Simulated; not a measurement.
The numbers below are computed, except where a source is named.
Question: Coulomb parameter of the 4f shell of the holmium ion Ho3+ in the model configuration [Xe] 4f9 6p1, as a second difference U = [E(n + 0.5) + E(n - 0.5) - 2 E(n)] / (0.5)^2 with all orbitals relaxed. "Bare": the charge of the atom changes with n. "Screened": the 6p shell takes up the change at fixed total charge, which measures U(4f,4f) + U(6p,6p) - 2 U(4f,6p). Level of theory: Dirac Kohn-Sham, PBEsol, spin-unpolarised, spherical densities, finite nucleus; open shells are shared between the two j in proportion to 2j + 1; Fermi nuclear charge, rms radius 5.2022 fm (a radial shooting solver on a logarithmic mesh with Libxc functionals). Estimate both.

Answer: U(bare) = 20.690 eV, U(screened by 6p) = 9.868 eV.

Cost: 5 timed runs behind this took 0.18 s of wall time each, on one thread (processor not recorded).
